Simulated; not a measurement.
Values are calculated unless marked as measured or tabulated.
The seaborgium ion Sg14+, configuration [Rn] 5f6. Level of theory: Dirac Kohn-Sham, exchange-only PBE, spin-unpolarised, spherical densities, finite nucleus; open shells fill j = l - 1/2 first; Fermi nuclear charge, rms radius 5.97 fm (estimated from 0.836 A^(1/3) + 0.57 fm) (a radial shooting solver on a logarithmic mesh with Libxc functionals).

Normalised radial functions P(r) = r R(r) (large component), r in bohr:

r,5d5/2,6s1/2,6p3/2
0.0004736,0.0000,0.0887,0.0008
0.0006267,0.0000,0.1043,0.0013
0.0008358,0.0000,0.1220,0.0022
0.001106,0.0000,0.1404,0.0036
0.001475,0.0001,0.1596,0.0060
0.001952,0.0002,0.1771,0.0098
0.002603,0.0005,0.1911,0.0160
0.003444,0.0011,0.1972,0.0256
0.004557,0.0024,0.1906,0.0403
0.006078,0.0052,0.1639,0.0629
0.008042,0.0109,0.1120,0.0943
0.01073,0.0230,0.0277,0.1371
0.01419,0.0459,-0.0799,0.1867
0.01893,0.0898,-0.1968,0.2357
0.02504,0.1636,-0.2750,0.2607
0.03314,0.2780,-0.2611,0.2311
0.0442,0.4334,-0.1043,0.1111
0.05848,0.5794,0.1579,-0.0903
0.07799,0.6198,0.3773,-0.2986
0.1032,0.4160,0.3095,-0.3354
0.1376,-0.0963,-0.1140,-0.0718
0.1821,-0.6729,-0.5124,0.3375
0.241,-0.8493,-0.3511,0.4647
0.3214,-0.2554,0.3779,0.0072
0.4252,0.7731,0.7542,-0.5947
0.5672,1.4471,0.0972,-0.5296
0.7504,1.2786,-0.9330,0.3138
1.001,0.6593,-1.2522,1.0817
1.324,0.2027,-0.7729,1.0333
1.752,0.0331,-0.2472,0.5040
2.337,0.0022,-0.0349,0.1165
3.092,0.0001,-0.0020,0.0117

5d5/2: eigenvalue -458.72 eV, 2 radial nodes at r = 0.132, 0.346 bohr, <r> = 0.649 bohr, 90 % of the charge inside 0.930 bohr. 6s1/2: eigenvalue -334.47 eV, 5 radial nodes at r = 0.0116, 0.0498, 0.129, 0.280, 0.582 bohr, <r> = 0.974 bohr, 90 % of the charge inside 1.35 bohr. 6p3/2: eigenvalue -258.38 eV, 4 radial nodes at r = 0.0521, 0.145, 0.322, 0.686 bohr, <r> = 1.16 bohr, 90 % of the charge inside 1.62 bohr.

The run behind this needed 0.18 s on one thread (processor not recorded).
